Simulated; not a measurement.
# Molecular dynamics of C3H9AlBF

The input (input.yaml):

```yaml
crystal:
  periodic: [false, false, false]
  atoms:
    - { symbol: C, position_ang: [-1.405765, -1.741656, -0.301268] }
    - { symbol: B, position_ang: [-0.132949, -1.430557, 0.572913] }
    - { symbol: C, position_ang: [0.03571, -0.135183, 1.351516] }
    - { symbol: F, position_ang: [-1.100408, 0.671904, 1.596534] }
    - { symbol: Al, position_ang: [1.30834, 0.754771, 0.131988] }
    - { symbol: C, position_ang: [0.66469, 2.12668, -1.015138] }
    - { symbol: H, position_ang: [-2.153216, -0.941543, -0.277185] }
    - { symbol: H, position_ang: [-1.883422, -2.657243, 0.074557] }
    - { symbol: H, position_ang: [-1.145912, -1.945117, -1.348488] }
    - { symbol: H, position_ang: [0.778404, -2.16814, 0.539635] }
    - { symbol: H, position_ang: [0.649613, -0.23479, 2.273327] }
    - { symbol: H, position_ang: [2.75018, 0.383185, 0.225915] }
    - { symbol: H, position_ang: [1.141308, 3.087685, -0.794137] }
    - { symbol: H, position_ang: [-0.415935, 2.27458, -0.936299] }
    - { symbol: H, position_ang: [0.887561, 1.904723, -2.064369] }
basis:
  gaussian: { orbitals: STO-3G }
hamiltonian:
  xc: cam_b3lyp
md:
  timestep: 0.25
  n_steps: 500
  ensemble: nve
  temperature: 700.0
  initial_velocities: maxwell_boltzmann
  seed: 801316
scf:
  lower_state_search: "off"
```

Run as:

```bash
$ dft run input.yaml --threads 1 --pin off --max-ram 2048MiB --backend cpu --events-out ev --progress --plain --runs-dir out
```

It starts from a relaxed structure.

Output, in part (step lines, the closing report, with atoms numbered from 0):

```
md step     0: t =     0.00 fs  T =   700.0 K  F+E_penalty+E_count = -13078.38861848 eV  E_kin = 1.176266 eV  conserved = -13077.21235249 eV  (14 SCF iters)
md step     1: t =     0.25 fs  T =   696.5 K  F+E_penalty+E_count = -13078.38265674 eV  E_kin = 1.170312 eV  conserved = -13077.21234509 eV  (14 SCF iters)
md step     2: t =     0.50 fs  T =   686.0 K  F+E_penalty+E_count = -13078.36508073 eV  E_kin = 1.152784 eV  conserved = -13077.21229706 eV  (14 SCF iters)
md step     3: t =     0.75 fs  T =   669.2 K  F+E_penalty+E_count = -13078.33670592 eV  E_kin = 1.124494 eV  conserved = -13077.21221205 eV  (14 SCF iters)
md step     4: t =     1.00 fs  T =   646.8 K  F+E_penalty+E_count = -13078.29893209 eV  E_kin = 1.086835 eV  conserved = -13077.21209708 eV  (14 SCF iters)
md step     5: t =     1.25 fs  T =   619.9 K  F+E_penalty+E_count = -13078.25362886 eV  E_kin = 1.041667 eV  conserved = -13077.21196228 eV  (14 SCF iters)
md step     6: t =     1.50 fs  T =   589.8 K  F+E_penalty+E_count = -13078.20297551 eV  E_kin = 0.991156 eV  conserved = -13077.21181949 eV  (14 SCF iters)
md step     7: t =     1.75 fs  T =   558.0 K  F+E_penalty+E_count = -13078.14927319 eV  E_kin = 0.937592 eV  conserved = -13077.21168108 eV  (14 SCF iters)
[... lines left out ...]
md step   497: t =   124.25 fs  T =   364.8 K  F+E_penalty+E_count = -13077.82490230 eV  E_kin = 0.612963 eV  conserved = -13077.21193952 eV  (14 SCF iters)
md step   498: t =   124.50 fs  T =   372.2 K  F+E_penalty+E_count = -13077.83740442 eV  E_kin = 0.625402 eV  conserved = -13077.21200291 eV  (14 SCF iters)
md step   499: t =   124.75 fs  T =   376.4 K  F+E_penalty+E_count = -13077.84458085 eV  E_kin = 0.632547 eV  conserved = -13077.21203353 eV  (14 SCF iters)
md step   500: t =   125.00 fs  T =   377.3 K  F+E_penalty+E_count = -13077.84595230 eV  E_kin = 0.633926 eV  conserved = -13077.21202599 eV  (14 SCF iters)
Total energy: -13077.84605991 eV, -480.6019782191 hartree
Atom 0 at    -1.367015    -1.482734    -0.506031 Å, force     0.062727    -1.853077     0.839391 eV/Å
Atom 1 at    -0.137857    -1.380009     0.455871 Å, force     0.968388     0.814062     1.278269 eV/Å
Atom 2 at     0.094922    -0.171792     1.434885 Å, force     0.410443    -0.699127    -0.224007 eV/Å
Atom 3 at    -1.055246     0.548129     1.778141 Å, force    -0.975047     0.848923    -0.215475 eV/Å
Atom 4 at     1.304834     0.845089     0.212798 Å, force     0.203110    -0.584065     0.059468 eV/Å
Atom 5 at     0.529991     1.865969    -1.165609 Å, force     0.336163    -0.244499     0.950657 eV/Å
Atom 6 at    -1.041134    -2.081242    -1.359405 Å, force    -0.347059     0.661557    -0.845358 eV/Å
Atom 7 at    -2.039033    -0.650764    -0.710007 Å, force     0.435918     0.417844    -0.340303 eV/Å
Atom 8 at    -2.002751    -2.223261     0.015273 Å, force    -0.105644     0.092375     0.184992 eV/Å
Atom 9 at     0.711014    -2.219813     0.386799 Å, force    -0.492396     0.505929    -0.046196 eV/Å
Atom 10 at     0.625735    -0.294469     2.415442 Å, force     0.424628    -0.694476    -0.723826 eV/Å
Atom 11 at     2.818915     0.770427     0.159130 Å, force    -0.507941    -0.102816     0.471122 eV/Å
Atom 12 at     0.421056     2.883687    -0.817303 Å, force    -0.061166     0.632162    -0.227740 eV/Å
Atom 13 at    -0.416758     1.525843    -1.541335 Å, force    -0.634637    -0.227713    -0.216412 eV/Å
Atom 14 at     1.264588     1.823662    -1.946937 Å, force     0.282514     0.432921    -0.944582 eV/Å
Dipole moment:     0.230727     0.107353     0.047797 e Å
```

The steps, from the saved trajectory:

| time (fs) | T (K) | potential energy less start (eV) | conserved less start (meV/atom) |
| --- | --- | --- | --- |
| 0.0 | 700 | 0.000 | 0.00 |
| 4.0 | 335 | 0.615 | 0.06 |
| 8.0 | 290 | 0.689 | 0.06 |
| 12.0 | 324 | 0.633 | 0.06 |
| 16.0 | 289 | 0.691 | 0.07 |
| 20.0 | 528 | 0.290 | 0.02 |
| 24.0 | 379 | 0.541 | 0.04 |
| 28.0 | 436 | 0.444 | 0.03 |
| 32.0 | 275 | 0.715 | 0.07 |
| 36.0 | 274 | 0.717 | 0.07 |
| 40.0 | 382 | 0.535 | 0.04 |
| 44.0 | 308 | 0.659 | 0.05 |
| 48.0 | 511 | 0.317 | 0.02 |
| 52.0 | 333 | 0.618 | 0.05 |
| 56.0 | 319 | 0.640 | 0.05 |
| 60.0 | 318 | 0.643 | 0.06 |
| 64.0 | 314 | 0.649 | 0.06 |
| 68.0 | 496 | 0.343 | 0.02 |
| 72.0 | 290 | 0.691 | 0.05 |
| 76.0 | 410 | 0.488 | 0.03 |
| 80.0 | 372 | 0.552 | 0.05 |
| 84.0 | 332 | 0.619 | 0.06 |
| 88.0 | 396 | 0.512 | 0.05 |
| 92.0 | 286 | 0.697 | 0.05 |
| 96.0 | 450 | 0.421 | 0.02 |
| 100.0 | 352 | 0.586 | 0.05 |
| 104.0 | 437 | 0.443 | 0.05 |
| 108.0 | 404 | 0.499 | 0.05 |
| 112.0 | 236 | 0.781 | 0.07 |
| 116.0 | 457 | 0.408 | 0.02 |
| 120.0 | 347 | 0.593 | 0.04 |
| 124.0 | 355 | 0.581 | 0.03 |

The run went to its last step. The conserved energy stayed within 0.074 meV per atom of its start (net change 0.022 meV per atom), so the integration is sound. The temperature averaged 0.53 of the 700 K drawn at the start: a run that starts near a minimum puts about half its kinetic energy into the potential. A run of 0.12 ps of so small a system gives no equilibrium averages. Limits of this set-up: minimal basis.

The same pairs are bonded in the first frame and the last. Pairs count as bonded within 1.25 times the sum of covalent radii (0.12 Å more for H–H).

Last frame:

```xyz
15
Properties=species:S:1:pos:R:3
C -1.367 -1.483 -0.506
B -0.138 -1.380 0.456
C 0.095 -0.172 1.435
F -1.055 0.548 1.778
Al 1.305 0.845 0.213
C 0.530 1.866 -1.166
H -1.041 -2.081 -1.359
H -2.039 -0.651 -0.710
H -2.003 -2.223 0.015
H 0.711 -2.220 0.387
H 0.626 -0.294 2.415
H 2.819 0.770 0.159
H 0.421 2.884 -0.817
H -0.417 1.526 -1.541
H 1.265 1.824 -1.947
```

The run took 24 min on 1 thread of Arm Neoverse V1 (shared host), peak memory 0.1 GiB.
